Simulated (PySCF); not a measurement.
Geometry (Å), X unknown:
```csv
atom,x,y,z
X1,-0.02,0.20,-1.44
C2,0.42,-0.78,0.83
C3,1.17,-1.99,0.92
N4,1.78,-2.97,1.00
C5,-1.00,-0.68,0.71
C6,-1.32,0.69,0.65
C7,-0.12,1.44,0.74
C8,0.96,0.54,0.85
H9,-1.68,-1.52,0.65
H10,-2.32,1.10,0.53
H11,-0.04,2.53,0.71
H12,2.02,0.79,0.94
Cl13,2.21,0.20,-2.17
Cl14,-1.04,2.05,-2.44
Cl15,-1.04,-1.67,-2.42
```

Total charge 0, multiplicity 1, PBE0-D3(BJ)/def2-SVP geometry.

GIAO shieldings of the other atoms, PBE0, x2c-TZVPall-2c with free s on X and pcSseg-1 elsewhere, two-component X2C with screened spin–orbit coupling, gas phase (PySCF).

| atoms | spin-free (ppm) | with spin–orbit (ppm) |
| --- | --- | --- |
| N4 | -70.4 | -69.7 |
| C2 | 81.5 | 81.3 |
| C3 | 66.9 | 67.2 |
| C5/C8 | 58.1 | 58.5 |
| C6/C7 | 63.5 | 63.8 |
| H9/H12 | 24.28 | 24.26 |
| H10/H11 | 24.74 | 24.73 |

The difference holds spin–orbit coupling.

Question: What is X, and roughly what is its own shielding with spin–orbit coupling?

Answer: X is zirconium (Zr); σ = 1740 ppm at X1. The compound is Zr(C5H4CN)Cl3 (SMILES N#C[c-]12->[Zr+]345([Cl])([Cl])([Cl])<-[cH]([cH]->3[cH]->41)[cH]->52).

Time and hardware: of two timed runs behind this (inputs of 15 atoms), the shorter took 3 min of wall time and the longer 9.9 min, on one thread of Intel Xeon Platinum 8375C. The hosts were shared with other jobs, which can slow a run.
